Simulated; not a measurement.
A set of 12 reactions (ligand exchange), with CCSD(T)/CBS values in kJ/mol:

```
                                                                        reaction      ΔE
                            `C=[N][AlH][SiH3]` + HBr → `[SiH3][AlH][Br]` + `C=N`   -89.4
                    `C[S][SnH]([CH3])[F]` + NH₃ → `[CH3][SnH]([NH2])[F]` + CH₃SH    65.1
                                   `FBOCF` + `OC(F)(F)F` → `FBOC(F)(F)F` + `OCF`     9.7
           `N[SiH2][SiH2][SiH3]` + `[SiH3]S` → `N[SiH2]S[SiH3]` + `[SiH3][SiH3]`   -74.0
`F[C@H]1O[C@H]1[SiH3]` + `[OH][Sc]([F])[F]` → `[F][Sc]([F])[O][SiH3]` + `FC1CO1`  -120.9
                                     `O[SiH](F)I` + H₂Se → `O[SiH](F)[SeH]` + HI    21.5
                       `CO[Si](N)(O)[SiH3]` + CH₃OH → `CO[SiH3]` + `CO[SiH](N)O`   -93.8
              `[CH3][Al]([CH3])[O]BCl` + `BN` → `B[NH][Al]([CH3])[CH3]` + `OBCl`    80.0
                     `O[SiH2][Si](F)(Cl)Cl` + NH₃ → `N[Si](F)(Cl)Cl` + `O[SiH3]`   -80.2
            `Cl[SiH2][SiH](Cl)Cl` + `N[SiH3]` → `[SiH3]N[SiH2]Cl` + `Cl[SiH2]Cl`   -79.1
                   `N[SiH2][SiH2][SiH3]` + CH₃NH₂ → `CN[SiH2]N` + `[SiH3][SiH3]`   -63.1
            `O[SiH]([SiH3])CCl` + `NC[SiH2]S` → `NC[SiH2]S[SiH3]` + `O[SiH2]CCl`   -67.7
```

Gas-phase electronic energies from the program, PBE0-D4/def2-TZVP geometries. CBS: MP2 limit from def2 TZ/QZ plus the TZ coupled-cluster correction, frozen cores. This one scheme is used for every species. DFT in def2-TZVPP. B3LYP here is the variant with VWN-RPA as its local correlation; programs differ in this. def2 core potentials past Kr. For Br, I, Sc, Se, Sn outer-core shells are correlated without core-valence functions, which leaves a few kJ/mol of doubt a bond. Scalar relativity is left out up to krypton. One conformer a species, not always the lowest. Close contacts that the SMILES don't draw, and that count in the energies: Cl···Al 2.55 Å in `[CH3][Al]([CH3])[O]BCl`.

Task: Give the mean, mean absolute and largest difference (level minus CCSD(T)/CBS, kJ/mol) for: r2SCAN-D4, B3LYP-D4, ωB97X-V, ωB97M-V, PBE0, B3LYP, HF/def2-TZVPP, CCSD/def2-TZVPP, CCSD(T)/def2-TZVPP, HF/def2-QZVPP, MP2/def2-QZVPP, SCS-MP2/def2-QZVPP, MP2/CBS(def2), CCSD/CBS(def2). (Estimate.)

Result: Computed: 
| level | mean | mean absolute | largest |
| --- | --- | --- | --- |
| r2SCAN-D4 | 3.6 | 3.6 | 8.9 |
| B3LYP-D4 | 2.9 | 3.4 | 12.3 |
| ωB97X-V | 1.3 | 2.3 | -4.8 |
| ωB97M-V | -1.0 | 2.9 | 5.9 |
| PBE0 | 6.1 | 6.8 | 14.0 |
| B3LYP | 0.9 | 4.1 | 10.8 |
| HF/def2-TZVPP | -11.4 | 11.8 | -29.2 |
| CCSD/def2-TZVPP | -2.1 | 3.7 | -7.1 |
| CCSD(T)/def2-TZVPP | -0.4 | 2.3 | -4.8 |
| HF/def2-QZVPP | -12.0 | 12.5 | -31.1 |
| MP2/def2-QZVPP | -3.6 | 4.8 | -9.8 |
| SCS-MP2/def2-QZVPP | -4.9 | 5.6 | -13.5 |
| MP2/CBS(def2) | -3.2 | 5.0 | -10.9 |
| CCSD/CBS(def2) | -1.6 | 1.9 | -4.0 |

The largest T1 diagnostic in the set is 0.017, for `[OH][Sc]([F])[F]` (customary mark 0.02).

CCSD(T)/CBS is a level of theory with its own doubt, and the functionals carry their triple-zeta basis error, so these figures describe this set and don't rank the functionals.

Wall times of runs on species here (2 to 15 atoms): PBE0-D4/def2-TZVPP single point (45 runs), 0.35 to 8 s each on 2 to 4 threads, plus one NVIDIA H100 GPU for 4 of the runs; r2SCAN-D4/def2-TZVPP single point (45 runs), 0.65 to 8.5 s each on 2 to 4 threads, plus one NVIDIA H100 GPU for 4 of the runs; wB97X-V/def2-TZVPP single point (45 runs), 0.9 to 13 s each on 2 to 4 threads, plus one NVIDIA H100 GPU for 4 of the runs; MP2/def2-QZVPP single point (35 runs), 3.3 to 39 s each on 2 to 4 threads, plus one NVIDIA H100 GPU for 4 of the runs; PBE0-D4/def2-TZVP relaxation (45 runs), 2 s to 3.9 min each on 2 to 4 threads, plus one NVIDIA H100 GPU for 4 of the runs; PBE0-D4/def2-TZVP vibrational analysis (36 runs), 3.5 s to 3.4 min each on 2 to 4 threads, plus one NVIDIA H100 GPU for one of the runs. They ran on various AMD EPYC, Arm Neoverse and Intel Xeon processors (where recorded). Some hosts and some GPUs were shared with other jobs. The program was a development build.
